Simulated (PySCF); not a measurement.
CH₅GaO₂ (SMILES [CH3][Ga]([OH])[OH]), singlet, geometry from GFN2-xTB (such geometries of metal compounds can be far from the true shape); HF/6-31G, IEF-PCM(tetrahydrofuran) (PySCF).

Input for PySCF:
```python
from pyscf import gto, scf, solvent

mol = gto.M(
    atom='''
Ga    0.01563589    0.00798854    0.00593292
C    -1.40597779   -1.42329151   -0.09796408
H    -1.00617057   -2.31308988   -0.58149021
H    -2.23568071   -1.03328109   -0.68037808
H    -1.74794867   -1.68874220    0.90107241
O    -0.20116322    1.49548414   -0.87526576
H     0.45810759    2.18813895   -0.85048157
O     1.52498935   -0.01611468    0.89552146
H     1.89223750   -0.69587716    1.45309592
''',
    basis='6-31g',
    verbose=4,
)

mf = scf.RHF(mol)
mf = mf.PCM()
mf.with_solvent.method = 'IEF-PCM'
mf.with_solvent.eps = 7.4257
mf.with_solvent.vdw_scale = 1.0
mf.kernel()
```

Predict the main parts of the log of this PySCF run.


```
PySCF version 2.14.0

[INPUT] verbose = 4
[INPUT] num. atoms = 9
[INPUT] num. electrons = 58
[INPUT] charge = 0
[INPUT] spin (= nelec alpha-beta = 2S) = 0
[INPUT] symmetry False subgroup None
[INPUT] Mole.unit = angstrom
[INPUT] Symbol           X                Y                Z      unit          X                Y                Z       unit  Magmom
[INPUT]  1 Ga     0.015635890000   0.007988540000   0.005932920000 AA    0.029547549814   0.015096152735   0.011211593919 Bohr   0.0
[INPUT]  2 C     -1.405977790000  -1.423291510000  -0.097964080000 AA   -2.656912960321  -2.689631149319  -0.185125281245 Bohr   0.0
[INPUT]  3 H     -1.006170570000  -2.313089880000  -0.581490210000 AA   -1.901386811898  -4.371106374703  -1.098857241016 Bohr   0.0
[INPUT]  4 H     -2.235680710000  -1.033281090000  -0.680378080000 AA   -4.224824243873  -1.952618269792  -1.285728232357 Bohr   0.0
[INPUT]  5 H     -1.747948670000  -1.688742200000   0.901072410000 AA   -3.303144266098  -3.191260252995   1.702780073302 Bohr   0.0
[INPUT]  6 O     -0.201163220000   1.495484140000  -0.875265760000 AA   -0.380143392136   2.826055448231  -1.654012572609 Bohr   0.0
[INPUT]  7 H      0.458107590000   2.188138950000  -0.850481570000 AA    0.865697880685   4.134983337993  -1.607177241290 Bohr   0.0
[INPUT]  8 O      1.524989350000  -0.016114680000   0.895521460000 AA    2.881812214378  -0.030452331785   1.692290298071 Bohr   0.0
[INPUT]  9 H      1.892237500000  -0.695877160000   1.453095920000 AA    3.575810637632  -1.315017248740   2.745953321523 Bohr   0.0

nuclear repulsion = 288.675567213313
number of shells = 36
number of NR pGTOs = 176
number of NR cGTOs = 64
basis = 6-31g
ecp = {}

******** <class 'pyscf.solvent._attach_solvent.PCMRHF'> ********
method = PCMRHF
initial guess = minao
damping factor = 0
level_shift factor = 0
DIIS = <class 'pyscf.scf.diis.CDIIS'>
diis_start_cycle = 1
diis_space = 8
diis_damp = 0
SCF conv_tol = 1e-09
SCF conv_tol_grad = None
SCF max_cycles = 50
direct_scf = True
direct_scf_tol = 1e-13
******** <class 'pyscf.solvent.pcm.PCM'> (In testing) ********

WARN: PCM is an experimental feature. It is still in testing.
Features and APIs may be changed in the future.

lebedev_order = 29 (302 grids per sphere)
eps = 7.4257
frozen = False
Set gradient conv threshold to 3.16228e-05
Initial guess from minao.
PCM E_diel = -0.00309037040472437
Solvent Energy = -0.00309037040472437
init E= -2112.97706239
  HOMO = -0.3179813985133  LUMO = 0.01568679103364  gap/eV = 9.07957
PCM E_diel = -0.0454063352671998
Solvent Energy = -0.0454063352671998
cycle= 1 E= -2113.36371593591  delta_E= -0.387  |g|= 0.698  |ddm|= 2.64
  HOMO = -0.371530255511525  LUMO = 0.119051685929955  gap/eV = 13.34941
PCM E_diel = -0.0332573929228726
Solvent Energy = -0.0332573929228726
cycle= 2 E= -2113.43341753816  delta_E= -0.0697  |g|= 0.438  |ddm|= 0.76
  HOMO = -0.402078319246635  LUMO = 0.112924824314683  gap/eV = 14.01395
PCM E_diel = -0.0380655370403964
Solvent Energy = -0.0380655370403964
cycle= 3 E= -2113.46937900349  delta_E= -0.036  |g|= 0.0405  |ddm|= 0.282
  HOMO = -0.404766711170966  LUMO = 0.115703934732969  gap/eV = 14.16273
PCM E_diel = -0.0382178236312708
Solvent Energy = -0.0382178236312708
cycle= 4 E= -2113.47019552884  delta_E= -0.000817  |g|= 0.0104  |ddm|= 0.0808
  HOMO = -0.40522766899915  LUMO = 0.115700063072596  gap/eV = 14.17517
PCM E_diel = -0.038323412064178
Solvent Energy = -0.038323412064178
cycle= 5 E= -2113.47023252541  delta_E= -3.7e-05  |g|= 0.00406  |ddm|= 0.0138
  HOMO = -0.405516913946099  LUMO = 0.115623930903324  gap/eV = 14.18096
PCM E_diel = -0.0384056264849177
Solvent Energy = -0.0384056264849177
cycle= 6 E= -2113.47024376043  delta_E= -1.12e-05  |g|= 0.000971  |ddm|= 0.0102
  HOMO = -0.405694451469689  LUMO = 0.115607609738206  gap/eV = 14.18535
PCM E_diel = -0.0384257317131707
Solvent Energy = -0.0384257317131707
cycle= 7 E= -2113.47024477669  delta_E= -1.02e-06  |g|= 0.00017  |ddm|= 0.00355
  HOMO = -0.405710455487334  LUMO = 0.115591750922518  gap/eV = 14.18536
PCM E_diel = -0.0384246072603726
Solvent Energy = -0.0384246072603726
cycle= 8 E= -2113.47024479737  delta_E= -2.07e-08  |g|= 7.32e-05  |ddm|= 0.000457
  HOMO = -0.405699371810644  LUMO = 0.115592700753602  gap/eV = 14.18508
PCM E_diel = -0.0384240028260681
Solvent Energy = -0.0384240028260681
cycle= 9 E= -2113.47024479941  delta_E= -2.04e-09  |g|= 1.98e-05  |ddm|= 0.000106
  HOMO = -0.405697240515968  LUMO = 0.115593388937445  gap/eV = 14.18504
PCM E_diel = -0.0384235577789344
Solvent Energy = -0.0384235577789344
cycle= 10 E= -2113.47024479969  delta_E= -2.8e-10  |g|= 7.72e-06  |ddm|= 4.72e-05
  HOMO = -0.405698713776693  LUMO = 0.115593145472316  gap/eV = 14.18507
PCM E_diel = -0.0384234812779574
Solvent Energy = -0.0384234812779574
Extra cycle  E= -2113.4702447997  delta_E= -1.55e-11  |g|= 4.37e-06  |ddm|= 1.05e-05
converged SCF energy = -2113.4702447997
```
